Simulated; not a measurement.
Consider the formal exchange of groups at a B–N bond: `CB(N)N` + disilane → `CB(N)[SiH2][SiH3]` + NH₃.

Gas-phase electronic energies from the program, PBE0-D4/def2-TZVP geometries. CCSD(T)/CBS is the MP2 limit (def2-TZVPP, def2-QZVPP) plus CCSD(T) − MP2 in def2-TZVPP, frozen cores. This one scheme is used for every species. DFT in def2-TZVPP. B3LYP here is the variant with VWN-RPA as its local correlation; programs differ in this. Each species was taken in one conformer, which may not be the lowest.

`CB(N)N`:

Z-matrix (Å, degrees):
```
C
B 1 1.582
H 1 1.093 2 112.5
H 1 1.093 2 112.6 3 121.7
H 1 1.096 2 110.2 3 -119.1
N 2 1.416 1 119.8 3 -151.2
N 2 1.416 1 119.8 3 30.0
H 6 1.004 2 124.4 1 -177.7
H 6 1.003 2 122.1 1 1.4
H 7 1.003 2 122.1 1 -1.4
H 7 1.004 2 124.4 1 177.7
```

`[SiH3][SiH3]`:

Z-matrix (Å, degrees):
```
Si
Si 1 2.338
H 1 1.488 2 110.3
H 1 1.488 2 110.3 3 120.0
H 1 1.488 2 110.3 3 -120.0
H 2 1.488 1 110.3 3 59.9
H 2 1.488 1 110.3 3 179.9
H 2 1.488 1 110.3 3 -60.1
```

`CB(N)[SiH2][SiH3]`:

```xyz
15

C    -0.566   -1.927    0.181
B     0.023   -0.639    0.863
N     0.973   -0.744    1.875
Si   -0.540    1.212    0.259
Si    0.270    1.633   -1.897
H    -0.170   -2.862    0.591
H    -0.366   -1.923   -0.896
H    -1.657   -1.953    0.276
H     1.379    0.046    2.346
H     1.319   -1.631    2.207
H    -2.025    1.354    0.205
H    -0.023    2.291    1.157
H    -0.224    0.594   -2.844
H    -0.152    2.965   -2.413
H     1.760    1.585   -1.911
```

NH₃:

Cartesian coordinates in Å:
```
N -0.125 0.039 -0.249
H 0.701 0.616 -0.151
H -0.741 0.268 0.521
H 0.166 -0.922 -0.121
```

```csv
level,ΔE (kJ/mol),difference from CCSD(T)/CBS
PBE-D4,82.4,-11.3
r2SCAN-D4,93.8,0.1
B3LYP-D4,96.4,2.7
ωB97X-V,96.9,3.2
B2PLYP,101.8,8.1
B3LYP,103.7,10.0
HF/def2-TZVPP,120.6,26.9
MP2/def2-TZVPP,97.4,3.7
SCS-MP2/def2-TZVPP,100.5,6.8
CCSD/def2-TZVPP,98.6,4.9
CCSD(T)/def2-TZVPP,94.1,0.4
HF/def2-QZVPP,121.5,27.8
MP2/def2-QZVPP,97.5,3.8
HF/CBS(def2),121.6,27.9
MP2/CBS(def2),97.0,3.3
CCSD/CBS(def2),98.2,4.5
CCSD(T)/CBS,93.7,0
```

Largest T1 diagnostic among the species: 0.013.

In def2-TZVPP, CCSD(T) changes the Hartree–Fock value by −26.5 kJ/mol (the triples alone add −4.5 kJ/mol) and MP2 changes it by −23.2 kJ/mol. The D4 term adds −7.2 kJ/mol with B3LYP and −4.6 kJ/mol with PBE0; it sums over pairs of atoms, weighted by their polarisabilities, and B3LYP, whose exchange is more repulsive, gets the larger term.

CCSD(T)/CBS has its own doubt, a few kJ/mol and more with outer-core shells, so smaller differences from it don't rank the levels.

Wall-clock times of runs on species here (4 to 15 atoms): PBE-D4/def2-TZVPP single point (4 runs), 1.1 to 2.2 s each on 2 to 4 threads; r2SCAN-D4/def2-TZVPP single point (4 runs), 1.4 to 3.7 s each on 2 to 4 threads; wB97X-V/def2-TZVPP single point (4 runs), 1.9 to 6.5 s each on 2 to 4 threads; CCSD(T)/def2-TZVPP single point (4 runs), 1.6 s to 4.4 min each on 2 to 4 threads, plus one NVIDIA H100 GPU for one of the runs; MP2/def2-QZVPP single point (3 runs), 8.5 to 22 s each on 2 to 4 threads; PBE0-D4/def2-TZVP vibrational analysis (3 runs), 7.5 s to 2.3 min each on 2 threads. They ran on AMD EPYC 7R13 or AMD EPYC 9R45 (where recorded). Some hosts and some GPUs were shared with other jobs. The program was a development build.
